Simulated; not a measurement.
Species: Zr3O6 started as a ring, charge 0, multiplicity 1, gas phase. Level: B3LYP-D3(BJ)/def2-TZVP // PBE-D3(BJ)/def2-SVP. B3LYP has the VWN-RPA correlation part, as in Gaussian. The multiplicity was assumed; other spin states weren't computed. def2 core potentials replace the inner electrons of Zr. 1 Ha = 27.2114 eV.

Relaxed geometry of the parent:
```xyz
9

Zr     1.6192     0.3364    -0.3087
Zr    -1.1178     1.7786     0.0782
Zr    -1.0203    -1.3373     0.0294
O     -0.1292     0.4208     1.0739
O     -2.1360     0.3869    -0.6740
O      0.8460    -1.4770    -0.7071
O      3.2270     0.5068     0.4387
O      0.4081     2.0001    -0.9999
O     -1.6969    -2.6154     1.0694
```

```
state (all at the geometry of the parent)  total energy (Ha)
-----------------------------------------  -----------------
parent, N electrons                               -593.30592
N − 1 electrons                                   -592.98419
N + 1 electrons                                   -593.39481
```

Problem. Work out the vertical ionisation energy, the vertical electron affinity, and from them the chemical potential μ = −(IE + EA)/2, the hardness η = IE − EA and the electrophilicity μ²/(2η).

Solution. IE = E(N − 1) − E(N) = 0.32173 Ha = 8.75 eV. EA = E(N) − E(N + 1) = 0.08889 Ha = 2.42 eV. Both are measured against an electron at rest far away. Fundamental gap IE − EA = 6.33 eV. The basis has no diffuse functions, which puts the anion too high, so the affinity is too small and the gap too large. μ = −(8.75 + 2.42)/2 = -5.58 eV. η = 6.33 eV. μ²/(2η) = 2.46 eV.
